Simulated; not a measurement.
Task: These are the eigenvalues of the occupied orbitals of an atom or ion with whole-number occupations (eV). All-electron calculation, scalar-relativistic Kohn-Sham, SCAN, spin-polarised, spherical densities, finite nucleus; meta-GGA in the generalised Kohn-Sham scheme; Fermi nuclear charge, rms radius of each element as measured or else 0.836 A^(1/3) + 0.57 fm. Program: a radial shooting solver on a logarithmic mesh with Libxc functionals.

| orbital | eigenvalue |
|---|---|
| 1s down | -161815.9 |
| 1s up | -161815.9 |
| 2s up | -32000.60 |
| 2s down | -32000.57 |
| 2p up | -25080.74 |
| 2p down | -25080.70 |
| 3s up | -8449.422 |
| 3s down | -8449.417 |
| 3p up | -6578.008 |
| 3p down | -6577.999 |
| 3d up | -5276.969 |
| 3d down | -5276.946 |
| 4s up | -2346.339 |
| 4s down | -2346.294 |
| 4p up | -1737.618 |
| 4p down | -1737.585 |
| 4d up | -1239.431 |
| 4d down | -1239.390 |
| 4f up | -753.6285 |
| 4f down | -753.5880 |
| 5s up | -583.8268 |
| 5s down | -583.6749 |
| 5p up | -386.4692 |
| 5p down | -386.3636 |
| 5d up | -210.9712 |
| 5d down | -210.8897 |
| 6s up | -110.4990 |
| 6s down | -109.9362 |
| 6p up | -64.3496 |
| 6p down | -63.3128 |
| 5f up | -50.9413 |
| 5f down | -50.6547 |
| 6d up | -28.2879 |

Which element is it, and in what charge state? The configuration may be excited. Open shells, if any, are filled with parallel spins first.

Result: Z = 105, dubnium, charge +3: Db3+ in [Rn] 5f14 6d2. The list shows which subshells hold electrons but not how many an open one holds; the 1s level, -5946.6 hartree, gives Z - s = 109.1 by -(Z - s)^2/2, which with screening and relativity narrows Z to a few neighbours, and the depths of the outer levels then fix element, charge and occupations together.

Timing: the calculation behind this took 0.5 s of wall time on one thread (processor not recorded).
